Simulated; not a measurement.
## Energy profile

The step: C₂H₇B ([CH3][BH][CH3]) + H₂O → C₂H₇BO ([CH3][B]([CH3])[OH]) + H₂; bonds formed: H2–H5; dative contacts that become bonds: B1–O6; bonds broken: B1–H2, H5–O6 (atoms numbered as in the saddle structure below).

B1  (-0.129, -0.023, -0.196)
H2  (-0.826, 0.510, -1.238)
C3  (1.030, 0.984, 0.190)
C4  (-1.166, -0.538, 0.875)
H5  (-0.331, -0.333, -1.564)
O6  (0.390, -1.238, -1.106)
H7  (0.634, 1.893, 0.652)
H8  (1.689, 0.517, 0.931)
H9  (1.652, 1.298, -0.655)
H10  (-1.715, 0.288, 1.337)
H11  (-0.632, -1.058, 1.679)
H12  (-1.897, -1.238, 0.464)
H13  (1.299, -1.063, -1.370)
(Å)

Electronic energies by CCSD(T) at an estimated basis limit (MP2 extrapolated from triple and quadruple zeta, plus CCSD(T) − MP2 in triple zeta), on PBE0-D4/def2-TZVP structures; C2H9BO, singlet; no counterpoise correction. Computed with an electronic-structure code (basis: def2-TZVPP and def2-QZVPP); correlated methods freeze the cores. Extrapolation: Hartree–Fock as exp(−7.88 √X), correlation as X^−2.97.

Give the profile in eV, counted from the separated reactants. (An estimate is asked for; the value comes from the calculation.)

Computed:
```csv
point,eV
"separated: C2H7B (linked as [CH3][BH][CH3]; B1, H2, C3, C4, H7, H8, H9, H10, H11, H12; singlet) + H2O (H5, O6, H13; singlet)",0.000
start structure,-0.292
saddle,0.655
end structure,-1.293
"separated: C2H7BO (linked as [CH3][B]([CH3])[OH]; B1, C3, C4, O6, H7, H8, H9, H10, H11, H12, H13; singlet) + H2 (H2, H5; singlet)",-1.264
```

T1 diagnostic: at most 0.012.

The step is the kind of ligand exchange by which a precursor binds to a hydroxyl group, or is hydrolysed, in atomic layer deposition of oxides.

For scale, one of the runs: CCSD(T)/def2-TZVPP, 250 basis functions, launched by `dft run in.yaml --threads 4 --pin off --events-out ev --progress --plain --max-ram 9574MiB`. Time: 110 s of wall clock on 4 CPU threads of an Arm Neoverse V1; the host was shared. Peak host memory: 5.6 GiB.
